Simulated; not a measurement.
Geometry optimisation, DFT PBEsol, scalar-relativistic, plane waves, PAW.

Input file:

```yaml
crystal:
  lattice:
    - [8.591347, 0.0, 0.0]
    - [4.295674, 7.440325, 0.0]
    - [0.0, 0.0, 17.676537]
  atoms:
    - { symbol: Al, position: [0.1111111, 0.1111111, 0.0565722] }
    - { symbol: Al, position: [0.4444444, 0.1111111, 0.0565722] }
    - { symbol: Al, position: [0.7777778, 0.1111111, 0.0565722] }
    - { symbol: Al, position: [0.1111111, 0.4444444, 0.0565722] }
    - { symbol: Al, position: [0.4444444, 0.4444444, 0.0565722] }
    - { symbol: Al, position: [0.7777778, 0.4444444, 0.0565722] }
    - { symbol: Al, position: [0.1111111, 0.7777778, 0.0565722] }
    - { symbol: Al, position: [0.4444444, 0.7777778, 0.0565722] }
    - { symbol: Al, position: [0.7777778, 0.7777778, 0.0565722] }
    - { symbol: Al, position: [-0.1111111, 0.2222222, 0.1888531] }
    - { symbol: Al, position: [0.2222222, 0.2222222, 0.1888531] }
    - { symbol: Al, position: [0.5555556, 0.2222222, 0.1888531] }
    - { symbol: Al, position: [-0.1111111, 0.5555556, 0.1888531] }
    - { symbol: Al, position: [0.2222222, 0.5555556, 0.1888531] }
    - { symbol: Al, position: [0.5555556, 0.5555556, 0.1888531] }
    - { symbol: Al, position: [-0.1111111, 0.8888889, 0.1888531] }
    - { symbol: Al, position: [0.2222222, 0.8888889, 0.1888531] }
    - { symbol: Al, position: [0.5555556, 0.8888889, 0.1888531] }
    - { symbol: Al, position: [0.0, 0.0, 0.321134] }
    - { symbol: Al, position: [0.3333333, 0.0, 0.321134] }
    - { symbol: Al, position: [0.6666667, 0.0, 0.321134] }
    - { symbol: Al, position: [0.0, 0.3333333, 0.321134] }
    - { symbol: Al, position: [0.3333333, 0.3333333, 0.321134] }
    - { symbol: Al, position: [0.6666667, 0.3333333, 0.321134] }
    - { symbol: Al, position: [0.0, 0.6666667, 0.321134] }
    - { symbol: Al, position: [0.3333333, 0.6666667, 0.321134] }
    - { symbol: Al, position: [0.6666667, 0.6666667, 0.321134] }
    - { symbol: Li, position: [0.1462274, 0.850782, 0.4461585] }
basis:
  ecutwfc: 420.0
kpoints:
  mp_grid: { grid: [3, 3, 1] }
hamiltonian:
  xc: pbesol
scf:
  occupations: { method: gaussian, width: 0.1 }
  lower_state_search: "off"
relax:
  f_tol: 0.03
  max_steps: 60
  adjacent_minimum: "off"
  constraints: [{ sites: [0, 1, 2, 3, 4, 5, 6, 7, 8] }]
```

Command:

```bash
$ dft run input.yaml --threads 4 --pin off --max-ram 10240MiB --backend cpu --events-out ev --progress --plain --runs-dir out
```

Q: Where does it end, and by what steps?

A: It converged. The force dipped under the threshold on the way, but the program's further checks kept it going. Limits of this set-up: coarse k mesh, thin slab, slab without dipole correction. After 9 steps the energy has fallen by 0.114 eV; Li28 moved furthest, 0.89 Å. Joined: Al20–Li28 (3.34 → 2.69 Å).

| step | energy less start (eV) | largest force component (eV/Å) | accepted |
| --- | --- | --- | --- |
| 0 | 0.0000 | 0.384 | yes |
| 1 | -0.0748 | 0.091 | yes |
| 2 | -0.0884 | 0.056 | yes |
| 3 | -0.0955 | 0.036 | yes |
| 4 | -0.1023 | 0.019 | yes |
| 5 | -0.1085 | 0.037 | yes |
| 6 | -0.1134 | 0.030 | yes |
| 7 | -0.1128 | 0.060 | no |
| 8 | -0.1141 | 0.004 | yes |
| 9 | -0.1142 | 0.003 | yes |

```xyz
28
Lattice="8.5913 0.0000 0.0000 4.2957 7.4403 0.0000 0.0000 0.0000 17.6765" Properties=species:S:1:pos:R:3
Al 1.432 0.827 1.000
Al 4.296 0.827 1.000
Al 7.159 0.827 1.000
Al 2.864 3.307 1.000
Al 5.728 3.307 1.000
Al 8.591 3.307 1.000
Al 4.296 5.787 1.000
Al 7.159 5.787 1.000
Al 10.023 5.787 1.000
Al 0.003 1.665 3.330
Al 2.861 1.665 3.329
Al 5.728 1.654 3.318
Al 1.431 4.133 3.335
Al 4.284 4.130 3.329
Al 7.170 4.130 3.330
Al 2.855 6.605 3.329
Al 5.728 6.614 3.338
Al 8.600 6.605 3.329
Al -0.051 0.028 5.617
Al 2.916 0.030 5.617
Al 5.728 0.002 5.659
Al 1.431 2.487 5.676
Al 4.297 2.479 5.658
Al 7.157 2.479 5.659
Al 2.855 4.955 5.677
Al 5.726 4.902 5.618
Al 8.597 4.956 5.677
Li 5.734 6.617 7.694
```

Time of the run: 55 s on 4 threads of Intel(R) Xeon(R) Platinum 8375C CPU @ 2.90GHz (Ice Lake), on a shared host, peak memory 1.9 GiB.
